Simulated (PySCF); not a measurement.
Members of one series of related molecules.

All values: wB97X-D/def2-SVPD (PySCF) at GFN2-xTB geometries, gas phase, one conformer each. Core orbitals are frozen in the response; Δα² is half the sum of the squared differences of the principal polarisabilities.

**Question.** Rank by dipole moment, highest first.
A. `[CH2:1]=[C:2]([O:3][SiH3:4])[O:5][CH2:6][F:7]` with C1–C2–O3–Si4 10°, C1–C2–O5–C6 -169°, C2–O5–C6–F7 73°
B. `[CH2:1]=[C:2]([O:3][SiH2:4][OH:5])[O:6][CH:7]([F:8])[F:9]` with C1–C2–O3–Si4 -177°, C2–O3–Si4–O5 -57°, O3–Si4–O5–H 59°, C1–C2–O6–C7 18°, C2–O6–C7–F8 160°
C. `[F:1][C:2]1([F:3])[CH:4]=[C:5]([O:6][SiH3:7])[O:8]1` with C4–C5–O6–Si7 180°
D. `[CH3:1][C@@H:2]([O:3][SiH3:4])[O:5][CH:6]([F:7])[F:8]` with C1–C2–O3–Si4 62°, C1–C2–O5–C6 176°, C2–O5–C6–F7 151°

**Answer.** C (3.39 D), D (2.89 D), A (1.93 D), B (1.60 D).

**Question.** Rank by HOMO energy, lowest first.
A. `C=C(O[SiH3])OCF`
B. `C(F)(F)OC(O[SiH2]O)=C`
C. `C[C@@H](O[SiH3])OC(F)F`
D. `C=C(O[SiH3])O[SiH](F)F`

**Answer.** C (-10.71 eV), B (-9.10 eV), D (-8.93 eV), A (-8.61 eV).

All values together:

| SMILES | formula | μ (D) | HOMO (eV) | LUMO (eV) | α (Å³) | Δα (Å³) | electrons | α per electron (Å³) |
| --- | --- | --- | --- | --- | --- | --- | --- | --- |
| C=C1O[SiH2]C(F)(F)O1 | C3H4F2O2Si | 2.88 | -8.83 | 0.96 | 10.05 | 4.25 | 70 | 0.144 |
| FC1(F)C=C(O[SiH3])O1 | C3H4F2O2Si | 3.39 | -8.88 | 1.24 | 10.01 | 4.17 | 70 | 0.143 |
| C=C(O[SiH2]O)OC(F)F | C3H6F2O3Si | 1.60 | -9.10 | 1.75 | 11.05 | 3.54 | 80 | 0.138 |
| C=C(O[SiH3])OCF | C3H7FO2Si | 1.93 | -8.61 | 1.64 | 10.62 | 3.14 | 64 | 0.166 |
| C=C(O[SiH3])O[SiH](F)F | C2H6F2O2Si2 | 3.32 | -8.93 | 1.48 | 11.61 | 3.42 | 80 | 0.145 |
| C[C@@H](O[SiH3])OC(F)F | C3H8F2O2Si | 2.89 | -10.71 | 1.76 | 10.60 | 1.74 | 74 | 0.143 |

Conformers: `[F:1][C:2]1([F:3])[CH:4]=[C:5]([O:6][SiH3:7])[O:8]1` with C4–C5–O6–Si7 180°; `[CH2:1]=[C:2]([O:3][SiH2:4][OH:5])[O:6][CH:7]([F:8])[F:9]` with C1–C2–O3–Si4 -177°, C2–O3–Si4–O5 -57°, O3–Si4–O5–H 59°, C1–C2–O6–C7 18°, C2–O6–C7–F8 160°; `[CH2:1]=[C:2]([O:3][SiH3:4])[O:5][CH2:6][F:7]` with C1–C2–O3–Si4 10°, C1–C2–O5–C6 -169°, C2–O5–C6–F7 73°; `[CH2:1]=[C:2]([O:3][SiH3:4])[O:5][SiH:6]([F:7])[F:8]` with C1–C2–O3–Si4 -7°, C1–C2–O5–Si6 178°, C2–O5–Si6–F7 -68°; `[CH3:1][C@@H:2]([O:3][SiH3:4])[O:5][CH:6]([F:7])[F:8]` with C1–C2–O3–Si4 62°, C1–C2–O5–C6 176°, C2–O5–C6–F7 151°.

**Question.** How closely does the mean polarisability follow the number of electrons in this set?

**Answer.** The correlation coefficient is 0.70; α per electron runs from 0.138 to 0.166 Å³.

Cost: 6 timed runs behind this (TDDFT wB97X-D/def2-SVPD; inputs of 12 to 16 atoms) took 73 s to 2.2 min of wall time each (median 98 s), on one thread of Arm Neoverse N1. The hosts were shared, so the times are rough.
